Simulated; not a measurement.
All-electron atom: V3+ in [Ar] 3d2.

All-electron calculation, scalar-relativistic Kohn-Sham, BP86, spin-polarised, spherical densities, finite nucleus; open shells are filled with parallel spins first; Fermi nuclear charge, rms radius 3.6002 fm. Program: a radial shooting solver on a logarithmic mesh with Libxc functionals.

Energy parts (eV):
| part | energy |
|---|---|
| total | -25783.413 |
| kinetic | 26024.762 |
| electron-nucleus | -60680.521 |
| Hartree | 10087.391 |
| exchange-correlation | -1215.044 |

Orbitals (lengths in bohr, moments of r in powers of bohr; r(max) is where P^2 peaks; r(90%) holds 90 % of the orbital's charge):
1s down: occ. 1; eigenvalue (eV) -5401.196; r(max) 0.04348; r(90%) 0.119; <r^4> 0.00009064
1s up: occ. 1; eigenvalue (eV) -5401.184; r(max) 0.04348; r(90%) 0.119; <r^4> 0.00009064
2s up: occ. 1; eigenvalue (eV) -638.1054; r(max) 0.2556; r(90%) 0.479; <r^4> 0.02219
2s down: occ. 1; eigenvalue (eV) -637.2955; r(max) 0.2555; r(90%) 0.478; <r^4> 0.02209
2p up: occ. 3; eigenvalue (eV) -538.4630; r(max) 0.2081; r(90%) 0.451; <r^4> 0.01763
2p down: occ. 3; eigenvalue (eV) -537.8407; r(max) 0.2080; r(90%) 0.450; <r^4> 0.01752
3s up: occ. 1; eigenvalue (eV) -104.7675; r(max) 0.8156; r(90%) 1.40; <r^4> 1.625
3s down: occ. 1; eigenvalue (eV) -102.5508; r(max) 0.8159; r(90%) 1.40; <r^4> 1.637
3p up: occ. 3; eigenvalue (eV) -78.2650; r(max) 0.8383; r(90%) 1.52; <r^4> 2.258
3p down: occ. 3; eigenvalue (eV) -76.0803; r(max) 0.8388; r(90%) 1.52; <r^4> 2.290
3d up: occ. 2; eigenvalue (eV) -37.8859; r(max) 0.8509; r(90%) 1.93; <r^4> 5.979
3d down: occ. 0; eigenvalue (eV) -35.7861; r(max) 0.8547; r(90%) 1.96; <r^4> 6.492

The highest occupied level is 3d up at -37.886 eV. Summed over all electrons, <r^2> = 13.12 bohr^2, which gives a Langevin (diamagnetic) susceptibility term of -10.4 x 10^-6 cm^3/mol. The spin density at the nucleus is -0.5291 e/bohr^3 (1s -0.0035, 2s -0.7984, 3s 0.2729). Spin moment in Bohr magnetons: 2. The density falls to 0.001 e/bohr^3 at r = 2.77 bohr. For comparison, the ionisation energy in NIST's Atomic Spectra Database is 46.709 eV (measured). In exact Kohn-Sham theory the highest level is minus the ionisation energy, but local and semilocal functionals leave it too shallow, through self-interaction and a potential that decays too fast; potentials with the right tail come closer.

Time and hardware: the run behind this needed 0.14 s on one thread (processor not recorded).
